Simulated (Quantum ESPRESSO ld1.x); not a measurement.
Values are calculated unless marked as measured or tabulated.
No52+, 50 electrons, occupied as [Kr] 4d10 4f3 5p1 (not the ground configuration).

Level of theory: scalar-relativistic Kohn-Sham, LDA (Slater exchange, Perdew-Zunger correlation), spin-unpolarised, spherical densities, point nucleus (ld1.x of Quantum ESPRESSO 7.5).

Energy parts (hartree):
| part | energy |
|---|---|
| total | -34694.164 |
| kinetic | 43602.390 |
| electron-nucleus | -85341.340 |
| Hartree | 7490.177 |
| exchange-correlation | -445.391 |

Orbitals (lengths in bohr, moments of r in powers of bohr; <r^-3> diverges for s and p1/2; r(max) is where P^2 peaks; r(90%) holds 90 % of the orbital's charge):
orbital  occ.  eigenvalue (hartree)  r(max)  <r^-3>  r(90%)  <1/r>
1s          2            -5619.7129  0.0066       -  0.0217  151.3
2s          2            -1170.3435   0.041       -  0.0764  35.65
2p          6             -948.1508   0.036   74800  0.0770  27.62
3s          2             -372.7640   0.116       -   0.184  13.02
3p          6             -312.2819   0.122   19210   0.197  10.83
3d         10             -269.2268   0.100    1914   0.186  9.900
4s          2             -159.8860   0.252       -   0.367  6.012
4p          6             -138.7815   0.271    6143   0.398  5.185
4d         10             -121.8875   0.269   597.9   0.407  4.760
4f          3             -106.8881   0.222   148.4   0.383  4.472
5p          1              -78.2681   0.502    2523   0.684  2.934

The highest occupied level is 5p at -2129.8 eV. Summed over all electrons, <r^2> = 2.412 bohr^2, which gives a Langevin (diamagnetic) susceptibility term of -1.91 x 10^-6 cm^3/mol. The density falls to 0.001 e/bohr^3 at r = 1.02 bohr.

Timing: the run behind this needed 1.5 s on one thread (processor not recorded).
